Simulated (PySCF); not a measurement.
## How methods differ on the ionisation energy of No⁹²⁺

No⁹²⁺ [Ne] → No⁹³⁺ [He] 2s2 2p5 [2p1/2^2 2p3/2^3, M_J = 3/2], as a difference of total energies. Computed with PySCF 2.14 in an uncontracted even-tempered set (16 s from 98 bohr⁻², ratio 2.4; 14 p from 130 bohr⁻², ratio 2.4; 5 d from 430 bohr⁻², ratio 2.6; 4 f from 650 bohr⁻², ratio 2.6), with the two-component X2C-1e Hamiltonian. Correlated levels: nothing frozen; the 26 highest virtual spinors dropped. "Screened" scales the spin-orbit matrix elements by Boettger's factors to mimic the two-electron term; Breit and QED terms are absent.

```json
{"method": "GHF (spin-free)", "ionisation energy (eV)": "33353.2"}
{"method": "GMP2 (spin-free)", "ionisation energy (eV)": "33355.1"}
{"method": "GHF (screened spin-orbit)", "ionisation energy (eV)": "31737.5"}
{"method": "GMP2 (screened spin-orbit)", "ionisation energy (eV)": "31739.3"}
```

For this ion Breit and QED terms and the two-electron picture change, all absent here, outweigh the correlation shift from GHF to GMP2.

The spin-free rows lack the spin-orbit shift.

For comparison: 31700 ± 400 eV (theoretical estimate listed by NIST; NIST Atomic Spectra Database, ionization energies).
